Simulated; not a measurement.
Relaxation of ClF$_{3}$H$_{4}$HfOSi (11 atoms, charge 0, multiplicity 1), to a largest force component of 0.03 eV/Å in at most 50 steps.

These are results of RKS revPBE/def2-SVP, not measurements.

```xyz
11
Properties=species:S:1:pos:R:3:forces:R:3
Hf -0.220 -0.037 -0.562 -0.93 -0.29 0.56
Cl -0.561 0.885 3.023 -0.61 -0.51 -0.52
F 1.347 -0.840 0.215 0.00 -0.01 0.00
F -0.093 1.878 -0.693 0.01 0.00 0.00
F -0.330 -0.689 -2.363 0.00 0.00 -0.01
O -1.940 -0.620 0.355 0.91 0.32 -0.45
Si -3.540 -1.173 0.263 0.02 0.02 0.01
H -3.559 -2.657 0.021 0.01 0.00 0.00
H -4.220 -0.864 1.569 0.00 -0.01 0.00
H -4.259 -0.472 -0.858 0.00 0.00 0.00
H -1.478 0.156 2.370 0.60 0.48 0.39
```

Problem. Where does it end, and by what steps?

Solution. It did not converge within its limit. The force dipped under the threshold on the way, but the program's further checks kept it going. After 49 steps the energy has fallen by 0.134 eV; H11 moved furthest, 1.80 Å.

```csv
step,energy less start (eV),largest force component (eV/Å),accepted
0,0.0000,0.930,yes
2,-0.0605,0.216,yes
4,-0.0714,0.131,yes
6,-0.0738,0.042,yes
8,-0.0747,0.075,yes
10,-0.0757,0.076,yes
12,-0.0765,0.068,yes
14,-0.0789,0.259,yes
16,-0.0815,0.083,yes
18,-0.0843,0.033,yes
20,-0.0860,0.084,yes
22,-0.0802,0.625,no
24,-0.0858,0.293,no
26,-0.0892,0.030,yes
28,-0.0900,0.337,no
30,-0.0925,0.072,yes
32,-0.0893,0.476,no
34,-0.0969,0.066,yes
36,-0.0984,0.353,no
38,-0.1023,0.072,yes
40,-0.1047,0.369,yes
42,-0.1134,0.035,yes
44,-0.1073,0.976,no
46,-0.1257,0.063,yes
48,-0.1181,0.857,no
49,-0.1337,0.116,yes
```

```xyz
11
Properties=species:S:1:pos:R:3
Hf -0.343 -0.066 -0.431
Cl -0.563 0.438 2.867
F 1.070 -1.189 0.258
F -0.202 1.814 0.067
F -0.082 -0.072 -2.333
O -2.124 -0.807 -0.152
Si -3.676 -1.422 0.095
H -3.637 -2.924 0.044
H -4.179 -0.977 1.441
H -4.596 -0.905 -0.978
H -0.523 1.676 2.462
```

The run took 100 s on 4 threads of Arm Neoverse V2 (shared host), peak memory 0.23 GiB.
